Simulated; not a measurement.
All-electron atom: Mc in [Rn] 5f14 6d10 7s2 7p3 (a chosen configuration; the ground configuration is not known).

Method: non-relativistic Kohn-Sham, exchange-only B88, spin-polarised, spherical densities, point nucleus; open shells are filled with parallel spins first (spin-orbit coupling, left out, can overturn this in heavy ions); relativity is left out, which matters for an element this heavy; computed with a radial shooting solver on a logarithmic mesh with Libxc functionals.

Energy parts (hartree):
total: -43584.2055
kinetic: 43584.2055
electron-nucleus: -103221.8813
Hartree: 16673.9417
exchange: -620.4714

Orbitals (lengths in bohr, moments of r in powers of bohr; r(max) is where P^2 peaks):
orbital  occ.  eigenvalue (hartree)    r(max)
1s up       1             -5868.026  0.008725
1s down     1             -5868.025  0.008725
2s up       1             -1065.479   0.04693
2s down     1             -1065.479   0.04693
2p up       3             -1038.332   0.03622
2p down     3             -1038.332   0.03622
3s up       1             -290.0213    0.1251
3s down     1             -290.0210    0.1251
3p up       3             -276.0704    0.1167
3p down     3             -276.0700    0.1167
3d up       5             -249.9660   0.09015
3d down     5             -249.9657   0.09015
4s up       1             -83.38112    0.2654
4s down     1             -83.38056    0.2654
4p up       3             -76.44558    0.2607
4p down     3             -76.44498    0.2607
4d up       5             -63.38670    0.2465
4d down     5             -63.38613    0.2465
4f up       7             -44.95196    0.2011
4f down     7             -44.95144    0.2011
5s up       1             -21.21017    0.5157
5s down     1             -21.20910    0.5157
5p up       3             -18.12277    0.5224
5p down     3             -18.12164    0.5224
5d up       5             -12.48087    0.5359
5d down     5             -12.47958    0.5359
5f up       7              -5.16194    0.5613
5f down     7              -5.16026    0.5613
6s up       1              -3.81134     1.020
6s down     1              -3.80818     1.021
6p up       3              -2.73442     1.075
6p down     3              -2.73074     1.076
6d up       5              -0.99573     1.237
6d down     5              -0.98548     1.236
7s up       1              -0.36783     2.398
7s down     1              -0.29669     2.340
7p up       3              -0.16569     2.843
7p down     0              -0.08857     2.788

The highest occupied level is 7p up at -4.509 eV. Spin moment in Bohr magnetons: 3. The spin density at the nucleus is -3.038 e/bohr^3 (1s -0.074, 2s 0.011, 3s 0.022, 4s 0.003, 5s 0.000, 6s -0.003, 7s -2.996). The electron density at the nucleus is 1.106e+06 e/bohr^3. The density falls to 0.001 e/bohr^3 at r = 5.14 bohr. Summed over all electrons, <r^2> = 106.7 bohr^2, which gives a Langevin (diamagnetic) susceptibility term of -84.5 x 10^-6 cm^3/mol. Virial ratio -V/T = 2.00000.

Timing: the calculation behind this took 0.34 s on one thread (processor not recorded).
